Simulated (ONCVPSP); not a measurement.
## Pseudopotential generation for Mo (Z = 42): ONCV, PBE, fully relativistic.

Input for ONCVPSP 4.0.1:

```
# ATOM AND REFERENCE CONFIGURATION
# atsym  z   nc   nv     iexc    psfile
  Mo 42.00    8    2        4      upf
#
#   n    l    f
    1    0    2.00
    2    0    2.00
    2    1    6.00
    3    0    2.00
    3    1    6.00
    3    2   10.00
    4    0    2.00
    4    1    6.00
    4    2    5.00
    5    0    0.50
#
# PSEUDOPOTENTIAL AND OPTIMIZATION
# lmax
    2
#
#   l,   rc,      ep,       ncon, nbas, qcut
    0    1.95    0.00    5   10    3.10
    1    2.75    0.06    4    7    2.50
    2    1.95    0.00    4    8    8.40
#
# LOCAL POTENTIAL
# lloc, lpopt,  rc(5),   dvloc0
    0    5    1.95    0.00
#
# VANDERBILT-KLEINMAN-BYLANDER PROJECTORs
# l, nproj, debl
    0    0    3.50
    1    1    1.50
    2    2    1.30
#
# MODEL CORE CHARGE
# icmod, fcfact, rcfact
    3    4.00    1.65
#
# LOG DERIVATIVE ANALYSIS
# epsh1, epsh2, depsh
   -2.00    5.00    0.02
#
# OUTPUT GRID
# rlmax, drl
    6.00    0.01
#
# TEST CONFIGURATIONS
# ncnf
    4
# nvcnf
#   n    l    f
    2
    4    2    5.00
    5    0    1.00
#
    2
    4    2    5.00
    5    0    0.00
#
    2
    4    2    4.00
    5    0    0.00
#
    3
    4    2    4.00
    5    0    1.00
    5    1    1.00
#
```

Command:

```bash
oncvpspr.x < Mo.dat > Mo.out
```

Resulting log (shortened: citation, most of the input echo, consistency checks and plot data are left out):

```
ONCVPSP  (Optimized Norm-Conservinng Vanderbilt PSeudopotential)
relativistic version 4.0.1

#   n    l    f        energy (Ha)
    1    0    2.00    -7.2823785D+02
    2    0    2.00    -1.0293037D+02
    2    1    6.00    -9.0781011D+01    -9.4697122D+01
    3    0    2.00    -1.7618172D+01
    3    1    6.00    -1.3840815D+01    -1.4485538D+01
    3    2   10.00    -8.1825886D+00    -8.3046432D+00
    4    0    2.00    -2.4817422D+00
    4    1    6.00    -1.5038920D+00    -1.5949393D+00
    4    2    5.00    -2.5198862D-01    -2.5967491D-01
    5    0    0.50    -2.5204816D-01

Reference configufation results
  iterations    24
  all-electron total energy (Ha)   -4.04910194D+03

Begin loop to  construct optimized pseudo wave functions
and semi-local pseudopoentials for all angular momenta

Calculating optimized projector #   1

 for l=   0

    Fraction of norm inside rc  0.082180
    Optimizing pswf for qcut=   3.10 a_B^-1,  ecut=   4.80 Ha

optimize: ERROR ps0norm > uunorm, code will stop
```

The run stopped because the continuity conditions at rc already need more norm inside rc than the all-electron wave has, so norm conservation cannot be met.

The run took about 0.4 s on one core of a shared server CPU.
